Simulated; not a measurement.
Results of a calculation; reference values are marked as such.
The plutonium ion Pu57+, configuration [Kr] 4d1.

Level of theory: Dirac Kohn-Sham, PBE, spin-unpolarised, spherical densities, finite nucleus; open shells fill j = l - 1/2 first; Fermi nuclear charge, rms radius 5.8948 fm (a radial shooting solver on a logarithmic mesh with Libxc functionals).

Energy parts (eV):
| part | energy |
|---|---|
| total | -737704.49 |
| kinetic | 928558.20 |
| electron-nucleus | -1789938.57 |
| Hartree | 133657.42 |
| exchange-correlation | -9981.54 |

Orbitals (lengths in bohr, moments of r in powers of bohr):
\begin{tabular}{lrrrr}
orbital & occ. & eigenvalue (eV) & <r^2> & small-component weight \\ \hline
1s1/2 & 2 & -125098.2 & 0.0002466 & 1.34e-01 \\
2s1/2 & 2 & -26166.38 & 0.003610 & 3.17e-02 \\
2p1/2 & 2 & -25396.20 & 0.002472 & 3.19e-02 \\
2p3/2 & 4 & -21128.84 & 0.003627 & 2.68e-02 \\
3s1/2 & 2 & -8925.725 & 0.02279 & 1.12e-02 \\
3p1/2 & 2 & -8580.500 & 0.02035 & 1.12e-02 \\
3p3/2 & 4 & -7559.249 & 0.02597 & 9.73e-03 \\
3d3/2 & 4 & -7024.530 & 0.01930 & 9.55e-03 \\
3d5/2 & 6 & -6817.272 & 0.02077 & 9.20e-03 \\
4s1/2 & 2 & -4224.413 & 0.09002 & 4.99e-03 \\
4p1/2 & 2 & -4069.805 & 0.08741 & 4.92e-03 \\
4p3/2 & 4 & -3727.054 & 0.1042 & 4.45e-03 \\
4d3/2 & 1 & -3492.647 & 0.09596 & 4.27e-03 \\
4d5/2 & 0 & -3422.530 & 0.1004 & 4.16e-03 \\
\end{tabular}

The highest occupied level is 4d3/2 at -3492.6 eV. Summed over all electrons, <r^2> = 1.287 bohr^2, which gives a Langevin (diamagnetic) susceptibility term of -1.02 x 10^-6 cm^3/mol. The density falls to 0.001 e/bohr^3 at r = 0.79 bohr. The electron density at the nucleus is 7.25e+06 e/bohr^3.

The run behind this took 0.1 s of wall time on one thread (processor not recorded).
